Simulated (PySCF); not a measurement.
PySCF 2.14 output of an unrestricted M06-L calculation on a single atom or ion in cc-pVDZ-X2C, with scalar relativity by spin-free X2C-1e:

```
SCF conv_tol = 1e-09
number electrons alpha = 52  beta = 47
    Y. Zhao and D. G. Truhlar.,  J. Chem. Phys. 125, 194101 (2006)
    Y. Zhao and D. G. Truhlar.,  J. Chem. Phys. 125, 194101 (2006)
    Y. Zhao and D. G. Truhlar.,  Theor. Chem. Acc. 120, 215 (2008)
cycle= 1 E= -33826.4884927629  delta_E= -0.0203  |g|= 0.0818  |ddm|= 0.677
cycle= 2 E= -33826.4841494635  delta_E= 0.00434  |g|= 0.186  |ddm|= 0.389
cycle= 3 E= -33826.4902269386  delta_E= -0.00608  |g|= 0.00968  |ddm|= 0.0911
cycle= 4 E= -33826.4902679561  delta_E= -4.1e-05  |g|= 0.0041  |ddm|= 0.0329
cycle= 5 E= -33826.4902728791  delta_E= -4.92e-06  |g|= 0.000295  |ddm|= 0.0172
cycle= 6 E= -33826.4902731203  delta_E= -2.41e-07  |g|= 6.51e-05  |ddm|= 0.00808
cycle= 7 E= -33826.4902731388  delta_E= -1.85e-08  |g|= 2.66e-05  |ddm|= 0.00204
cycle= 8 E= -33826.4902731466  delta_E= -7.84e-09  |g|= 3.05e-05  |ddm|= 0.000429
cycle= 9 E= -33826.4902731261  delta_E= 2.05e-08  |g|= 1.11e-05  |ddm|= 0.00147
cycle= 10 E= -33826.4902731236  delta_E= 2.5e-09  |g|= 8.81e-07  |ddm|= 0.000718
cycle= 11 E= -33826.4902731236  delta_E= -1.46e-11  |g|= 3.57e-08  |ddm|= 3.11e-05
converged SCF energy = -33826.4902731236  <S^2> = 8.7531364  2S+1 = 6.0010454
```

The run itself started from symmetry-adapted Hartree-Fock orbitals and held the occupation by maximum overlap, on a logarithmic radial grid, so the iterations belong to that start.

Problem. Which element, charge and spin multiplicity is this?

Solution. Es (einsteinium, neutral), multiplicity 6; the state was [Rn] 5f11 6d1 7s1, one real determinant (an excited configuration).

⟨L²⟩ = 40.01 against 72 for a pure L term, so this real determinant mixes terms. Spin-orbit coupling, absent here, splits the open shell strongly.
